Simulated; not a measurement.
Ba38+, 18 electrons, occupied as [Ar]. Calculated with a radial shooting solver on a logarithmic mesh with Libxc functionals: Dirac Kohn-Sham, BP86, spin-unpolarised, spherical densities, point nucleus.

Unscreened Slater integrals over Kohn-Sham orbitals (eV). Large and small components are both included. Empty in this configuration: 3d3/2.

integral          value
F0(3p3/2,3p3/2)  92.824
F2(3p3/2,3p3/2)  46.544
F0(3p3/2,3p1/2)  94.444
G2(3p3/2,3p1/2)  46.827
F0(3p3/2,3s1/2)  91.933
G1(3p3/2,3s1/2)  59.563
F0(3p3/2,2p3/2)  122.90
F2(3p3/2,2p3/2)  31.458
G0(3p3/2,2p3/2)  12.521
G2(3p3/2,2p3/2)  13.755
F0(3p3/2,3d3/2)  98.139
F2(3p3/2,3d3/2)  46.714
G1(3p3/2,3d3/2)  48.383
G3(3p3/2,3d3/2)  32.664
F0(3p1/2,3p1/2)  96.193
F0(3p1/2,3s1/2)  93.470
G1(3p1/2,3s1/2)  59.263
F0(3p1/2,2p3/2)  126.66
G2(3p1/2,2p3/2)  13.615
F0(3p1/2,3d3/2)  100.19
G1(3p1/2,3d3/2)  51.962
F0(3s1/2,3s1/2)  91.279
F0(3s1/2,2p3/2)  119.54
G1(3s1/2,2p3/2)  12.107
F0(3s1/2,3d3/2)  97.160
G2(3s1/2,3d3/2)  37.232
F0(2p3/2,2p3/2)  256.04
F2(2p3/2,2p3/2)  122.04
F0(2p3/2,3d3/2)  135.57
F2(2p3/2,3d3/2)  42.455
G1(2p3/2,3d3/2)  39.173
G3(2p3/2,3d3/2)  22.616
F0(3d3/2,3d3/2)  107.26
F2(3d3/2,3d3/2)  55.319

Timing: the run behind this took 0.07 s on one thread (processor not recorded).
